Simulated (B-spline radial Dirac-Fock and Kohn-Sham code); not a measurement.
## Cm⁵⁺ 4p3/2: cross section and angular parameters

System: the Cm⁵⁺ ion, [Rn] 5f5; threshold 1258.6 eV (orbital energy of the model). Level of theory: Dirac-Hartree-Slater photoionisation with a Latter tail; cross sections with all multipoles, angular parameters from the dipole term and its interference with E2; an atomic code on a B-spline grid.

Input file task.json (cfg lists n, l and occupation; rrms is the nuclear radius in fm):

```json
{"items": [{
  "Z": 96,
  "q": 5,
  "cfg": [[1, 0, 2], [2, 0, 2], [2, 1, 6], [3, 0, 2], [3, 1, 6], [3, 2, 10], [4, 0, 2], [4, 1, 6], [4, 2, 10], [4, 3, 14], [5, 0, 2], [5, 1, 6], [5, 2, 10], [5, 3, 5], [6, 0, 2], [6, 1, 6]],
  "A": 247,
  "rrms": 5.8153,
  "do": "xps",
  "hv": [65.1, 71.8, 79.2, 79.5, 80, 132.0, 150, 158.0, 173.0, 220.0, 237.0, 400, 559.0, 705.0, 955.0, 992.0, 1050.0, 1253.6, 1486.9, 2000, 2060.0, 2370.0, 2850.0, 3260.0, 4000, 5170.0, 6030.0, 8047.8, 9190.0, 13600.0]
}]}
```

Run with: `python xray2_run.py task.json out`

For linearly polarised light dσ/dΩ = σ/(4π) [1 + β P₂(cos θ) + (δ + γ cos²θ) sin θ cos φ], with θ from the polarisation vector and φ the angle between the beam and the projection of the electron momentum on the plane normal to the polarisation.

```csv
hν (eV),σ (kb),β,γ,δ
1486.9,112,0.388,0.141,0.143
2000,77.1,0.992,0.418,0.048
2060,74.0,1.030,0.419,0.042
2370,60.3,1.185,0.389,0.021
2850,45.4,1.339,0.291,0.005
3260,36.7,1.427,0.205,0.000
4000,25.9,1.531,0.077,-0.001
5170,16.1,1.627,-0.034,0.004
6030,12.0,1.670,-0.058,0.009
8047.8,6.74,1.729,0.006,0.019
9190,?,?,?,?
13600,2.12,1.773,0.522,0.038
```

Task: Give the values at 9190 eV.

Result: σ = 5.09 kb, β = 1.747, γ = 0.089, δ = 0.024.

Values without a named source are computed, but for edge energies of neutral atoms, which are taken from tables.
